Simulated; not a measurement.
Problem. The mean radii <r> (bohr) of the occupied orbitals of an atom or ion are listed with their occupations. All-electron calculation, scalar-relativistic Kohn-Sham, exchange-only LDA, spin-polarised, spherical densities, point nucleus. Program: a radial shooting solver on a logarithmic mesh with Libxc functionals.

orbital  occ.      <r>
1s up       1  0.01177
1s down     1  0.01177
2s up       1  0.04939
2s down     1  0.04939
2p up       3  0.04750
2p down     3  0.04750
3s up       1   0.1277
3s down     1   0.1277
3p up       3   0.1343
3p down     3   0.1343
3d up       5   0.1227
3d down     5   0.1227
4s up       1   0.2719
4s down     1   0.2718
4p up       3   0.2961
4p down     3   0.2961
4d up       5   0.3034
4d down     5   0.3033
4f up       7   0.2884
4f down     7   0.2882
5s up       1   0.5128
5s down     1   0.5122
5p up       1   0.5592

Name the element and its charge. Open shells, if any, are filled with parallel spins first.

Solution. Z = 101, mendelevium, charge +38: Md38+ in [Kr] 4d10 4f14 5s2 5p1. The 1s radius gives Z: for a bare nucleus <r> = (2 gamma + 1)/(2Z) with gamma = sqrt(1 - (Z/c)^2), 0.01164 bohr for Z = 101, and screening makes it slightly larger (0.01177 here). The occupations add up to 63, and the charge is Z minus that.

The run behind this took 0.24 s on one thread (processor not recorded).
